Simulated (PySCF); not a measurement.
Choosing a molecule for a target property.

Species are written as SMILES; each is one conformer at its optimised geometry, gas phase, non-relativistic unless stated. Electronic properties by PySCF.

Dipoles, sizes and rotational constants follow the conformer. The torsions of the flexible species, by atom-mapped SMILES:
- `[O:1]=[C:2]1[CH2:3][CH:4]=[C:5]([SiH2:6][F:7])[CH2:8]1`: C4–C5–Si6–F7 -1°
- `[CH2:1]=[C:2]([O:3][SiH3:4])[O:5][SiH:6]([F:7])[F:8]`: C1–C2–O3–Si4 -7°, C1–C2–O5–Si6 178°, C2–O5–Si6–F7 -68°
- `[CH3:1][O:2]/[C:3]([F:4])=[CH:5]\[C:6]#[C:7][SiH3:8]`: C1–O2–C3–F4 0°
- `[CH2:1]=[CH:2][SiH2:3]/[C:4]([F:5])=[CH:6]\[CH:7]=[O:8]`: C1–C2–Si3–C4 -178°, C2–Si3–C4–F5 -110°, C4–C6–C7–O8 0°

The conformers of `FC[C@@H]1O[Si@H](F)O[SiH2]1` aren't listed.

Question: Wanted: HOMO–LUMO gap between 10 eV and 10.3 eV (wB97X-D/def2-SVPD) and lowest singlet excitation below 7 eV (TDDFT wB97X-D/def2-SVPD), at GFN2-xTB geometries. Which candidate meets both?
A. `FC[C@@H]1O[Si@H](F)O[SiH2]1`
B. `O=C1CC=C([SiH2]F)C1`
C. `CO/C(F)=C\C#C[SiH3]`
D. `C#[O+]`
E. `C=C[SiH2]/C(F)=C\C=O`
F. `C=C(O[SiH3])O[SiH](F)F`

Answer: B. Computed values:
| species | HOMO–LUMO gap | lowest singlet excitation |
| --- | --- | --- |
| C=C[SiH2]/C(F)=C\C=O | 9.09 eV | 3.88 eV |
| CO/C(F)=C\C#C[SiH3] | 9.28 eV | 5.28 eV |
| O=C1CC=C([SiH2]F)C1 | 10.25 eV | 4.31 eV |
| C=C(O[SiH3])O[SiH](F)F | 10.40 eV | 6.26 eV |
| FC[C@@H]1O[Si@H](F)O[SiH2]1 | 11.89 eV | 7.19 eV |
| C#[O+] | 17.06 eV | 9.84 eV |

Question: Wanted: HOMO energy above -9.1 eV (wB97X-D/def2-SVPD) and static isotropic polarisability below 95 au (wB97X-D/def2-SVPD), at GFN2-xTB geometries. Which candidate meets both?
A. `O=C1CC=C([SiH2]F)C1`
B. `C=C[SiH2]/C(F)=C\C=O`
C. `CO/C(F)=C\C#C[SiH3]`
D. `FC[C@@H]1O[Si@H](F)O[SiH2]1`
E. `C=C(O[SiH3])O[SiH](F)F`
F. `C#[O+]`

Answer: E. Computed values:
```csv
species,HOMO energy,static isotropic polarisability
C#[O+],-25.09 eV,9.4 au
FC[C@@H]1O[Si@H](F)O[SiH2]1,-10.40 eV,72.4 au
C=C[SiH2]/C(F)=C\C=O,-9.66 eV,89.2 au
O=C1CC=C([SiH2]F)C1,-9.33 eV,81.6 au
C=C(O[SiH3])O[SiH](F)F,-8.93 eV,78.4 au
CO/C(F)=C\C#C[SiH3],-8.18 eV,100.3 au
```

Question: Wanted: electronic spatial extent ⟨r²⟩ about the centre of nuclear charge below 1500 bohr² (wB97X-D/def2-SVPD) and lowest triplet excitation (Tamm–Dancoff) below 3.6 eV (TDA wB97X-D/def2-SVPD), at GFN2-xTB geometries. Which candidate meets both?
A. `C=C(O[SiH3])O[SiH](F)F`
B. `O=C1CC=C([SiH2]F)C1`
C. `C#[O+]`
D. `CO/C(F)=C\C#C[SiH3]`
E. `C=C[SiH2]/C(F)=C\C=O`

Answer: E. Computed values:
```
               species  electronic spatial extent ⟨r²⟩ about the centre of nuclear charge  lowest triplet excitation (Tamm–Dancoff)
                C#[O+]                                                           40 bohr²                                   8.14 eV
  C=C[SiH2]/C(F)=C\C=O                                                         1202 bohr²                                   3.36 eV
   O=C1CC=C([SiH2]F)C1                                                         1408 bohr²                                   3.82 eV
C=C(O[SiH3])O[SiH](F)F                                                         1621 bohr²                                   4.63 eV
   CO/C(F)=C\C#C[SiH3]                                                         1977 bohr²                                   3.48 eV
```

Cost: 6 timed runs behind this (TDDFT wB97X-D/def2-SVPD; inputs of 3 to 15 atoms) needed 1.8 s to 1.9 min of wall time each (median 63 s), on one thread of various Arm Neoverse processors (where recorded). Some hosts were shared, so the times are rough.
